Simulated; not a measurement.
Reactions of `CC(=O)[SiH2]N`.

Computed with an electronic-structure code on PBE0-D4/def2-TZVP structures; ΔE is electronic, products minus reactants. CBS: MP2 limit from def2 TZ/QZ plus the TZ coupled-cluster correction, frozen cores. This one scheme is used for every species. DFT in def2-TZVPP. B3LYP here is the variant with VWN-RPA as its local correlation; programs differ in this. For Se outer-core shells are correlated without core-valence functions, which leaves a few kJ/mol of doubt a bond. Scalar relativity is left out up to krypton. One conformer a species, not always the lowest.

```csv
reaction,B3LYP-D4 (kJ/mol),PBE-D4 (kJ/mol),PBE0-D4 (kJ/mol),CCSD(T)/CBS(def2) (kJ/mol)
`CC(=O)[SiH2]N` + `CB[SiH3]` → `CB[SiH2]N` + `CC(=O)[SiH3]`,13,12,13,13
`CC(=O)[SiH2]N` + H₂O → `N[SiH2]C(=O)O` + CH₄,-66,-68,-64,-54
`CC(=O)[SiH2]N` + `C#CO` → `C#COC` + `N[SiH2]C=O`,69,76,77,74
`CC(=O)[SiH2]N` + `[AlH2][SH]` → `N[SiH2][S][AlH2]` + acetaldehyde,-87,-88,-92,-90
`CC(=O)[SiH2]N` → `CC(N)=O` + `[SiH2]`,225,226,232,237
`CC(=O)[SiH2]N` → `C=NCO[SiH3]`,62,73,70,63
`CC(=O)[SiH2]N` + `CO[SiH2][SeH]` → `N[SiH2][SiH2][SeH]` + `COC(C)=O`,26,5,8,31
`CC(=O)[SiH2]N` + H₂ → `CC(=O)[SiH3]` + NH₃,31,27,27,31
`CC(=O)[SiH2]N` + `C=N` → `C=N[SiH2]N` + acetaldehyde,-63,-55,-60,-62
`CC(=O)[SiH2]N` + `[F][Al]([F])[SH]` → `C[S][Al]([F])[F]` + `N[SiH2]C=O`,52,53,54,53
```

Largest T1 diagnostic: 0.015, for `N[SiH2]C(=O)O`.

Wall times of runs on species here (2 to 12 atoms): PBE-D4/def2-TZVPP single point (25 runs), 0.1 to 6 s each; CCSD(T)/def2-TZVPP single point (25 runs), 0.1 s to 9.4 min each. They ran on 2 to 4 threads of various AMD EPYC, Arm Neoverse and Intel Xeon processors (where recorded). Some hosts were shared, and the program was a development build.
